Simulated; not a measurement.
Reactions of C3H8OSi (`C[SiH2]CC=O`).

Gas-phase electronic energies from the program, PBE0-D4/def2-TZVP geometries. CCSD(T)/CBS is the MP2 limit (def2-TZVPP, def2-QZVPP) plus CCSD(T) − MP2 in def2-TZVPP, frozen cores. This one scheme is used for every species, atoms too. For atomizations the MP2-based limit and the directly extrapolated one differ by several kJ/mol either way, and by 10 to 25 for some Ge, Se and Sn compounds, so smaller differences from it don't rank the levels. Open shells (•) are unrestricted, without spin–orbit coupling. Spin–orbit coupling would lower the free atoms: a little for C, O, Si. Bonds to Ge, Mg are less sure, by a few kJ/mol each and by 10 to 20 or more in all where they break to atoms, as the def2 sets lack core-valence functions. Scalar relativity is left out up to krypton. One conformer a species, not always the lowest.

Order these by ΔE at CCSD(T)/CBS, lowest first. (Best estimate.)
A. `C[SiH2]CC=O` + CH₃OH → `COCC=O` + `C[SiH3]`
B. `C[SiH2]CC=O` → `O=CC[SiH3]` + `[CH2]` (triplet)
C. `C[SiH2]CC=O` + `[CH3][Mg][OH]` → `C[O][Mg][CH3]` + `O=CC[SiH3]`
D. `C[SiH2]CC=O` + `[NH2][GeH3]` → `C[SiH2][NH][GeH3]` + acetaldehyde
E. `C[SiH2]CC=O` + dimethylamine → `C[SiH2]N(C)C` + acetaldehyde
F. `C[SiH2]CC=O` + H₂S → `C[SiH2]CS` + `C=O`
G. `C[SiH2]CC=O` + `BNB` → `BN(B)[SiH2]C` + acetaldehyde
H. `C[SiH2]CC=O` → 3 C• + 8 H• + O• + Si•

D (-63.5 kJ/mol), E (-50.4 kJ/mol), G (-35.9 kJ/mol), F (+46.8 kJ/mol), A (+77.8 kJ/mol), C (+103.2 kJ/mol), B (+479.9 kJ/mol), H (+4982.1 kJ/mol).

Largest T1 diagnostic: 0.015, for `C=O`.

Wall times of runs on species here (3 to 16 atoms): PBE0-D4/def2-TZVPP single point (18 runs), 0.25 to 4 s each on 2 to 4 threads, plus one NVIDIA H100 GPU for one of the runs; PBE0-D4/def2-TZVP vibrational analysis (17 runs), 1.9 s to 3.5 min each on 2 to 4 threads, plus one NVIDIA H100 GPU for one of the runs. They ran on various AMD EPYC, Arm Neoverse and Intel Xeon processors (where recorded). Some hosts and some GPUs were shared, so the times are rough. The program was a development build.
